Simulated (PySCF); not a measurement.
All values below come from PBE-D3(BJ)/def2-TZVP // PBE-D3(BJ)/def2-SVP run with PySCF. Gas-phase values, no solvent. Delta-SCF ions had no search for a lower state. 

Reference species (SMILES): `o1ccc2occc21` (neutral, multiplicity 1).

```json
{
  "HOMO–LUMO gap": "3.81 eV",
  "hole reorganisation energy (four-point)": "0.263 eV",
  "adiabatic ionisation energy (no zero-point term)": "7.81 eV",
  "vertical ionisation energy (Delta-SCF)": "7.91 eV"
}
```

Changed species: `CB1C=CC2=C1C=CB2C` (E = B(C); the reference has E = O).

Predict the effect on the HOMO–LUMO gap, hole reorganisation energy (four-point), adiabatic ionisation energy (no zero-point term) and vertical ionisation energy (Delta-SCF).

the HOMO–LUMO gap decreases by 3.18 eV, to 0.63 eV; the hole reorganisation energy (four-point) increases by 0.114 eV, to 0.377 eV; the adiabatic ionisation energy (no zero-point term) falls by 0.68 eV, to 7.13 eV; the vertical ionisation energy (Delta-SCF) drops by 0.61 eV, to 7.30 eV.
